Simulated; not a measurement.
Cu(py)(CF3) (C6H5CuF3N) was relaxed with PBE-D4 (def2-SVP) in these states: charge +1 doublet, neutral singlet. The geometries follow in no particular order.

A:

```xyz
16

Cu    0.387    1.745    0.426
N    -0.018   -0.080   -0.016
C     0.544   -1.102    0.675
C     0.274   -2.442    0.382
C    -0.610   -2.745   -0.665
C    -1.192   -1.688   -1.380
C    -0.872   -0.373   -1.027
H     1.231   -0.821    1.488
H     0.755   -3.235    0.972
H    -0.842   -3.790   -0.919
H    -1.891   -1.873   -2.208
H    -1.307    0.485   -1.562
C     0.797    3.583    0.865
F    -0.027    4.124    1.828
F     0.698    4.444   -0.208
F     2.074    3.768    1.349
```

B:

```xyz
16

Cu   -0.773    0.108   -1.700
N     0.030   -0.002    0.066
C     1.221    0.602    0.321
C     1.827    0.542    1.577
C     1.186   -0.163    2.607
C    -0.043   -0.786    2.343
C    -0.591   -0.686    1.063
H     1.695    1.146   -0.511
H     2.790    1.045    1.739
H     1.641   -0.227    3.607
H    -0.580   -1.349    3.120
H    -1.554   -1.161    0.821
C    -1.586    0.218   -3.486
F    -2.340    1.317   -3.529
F    -2.326   -0.879   -3.660
F    -0.598    0.277   -4.379
```

Problem. Judge from the bond lengths which geometry belongs to which state (an estimate).

Solution. A is the neutral singlet (C13–F14 1.378 Å, C13–F15 1.379 Å, C13–F16 1.378 Å); B is the charge +1 doublet (C13–F14 1.333 Å, C13–F15 1.334 Å, C13–F16 1.334 Å).

The restricted singlet is unstable towards broken spin symmetry in Hartree–Fock (as tested in another run); at PBE-D4/def2-SVP this wasn't settled.

Time and hardware: of two timed runs behind this (PBE-D4/def2-SVP relaxation; inputs of 16 atoms), the shorter needed 7.5 s of wall time and the longer 15 s, on one NVIDIA H100 GPU, with 2 threads of AMD EPYC 7R13. Launch command: `dft run in.yaml --threads 2 --pin off --events-out ev --progress --plain --max-ram 22528MiB --backend cuda --devices 0, --max-vram 18GiB`. The hosts and some GPUs were shared with other jobs. The program was a development build.
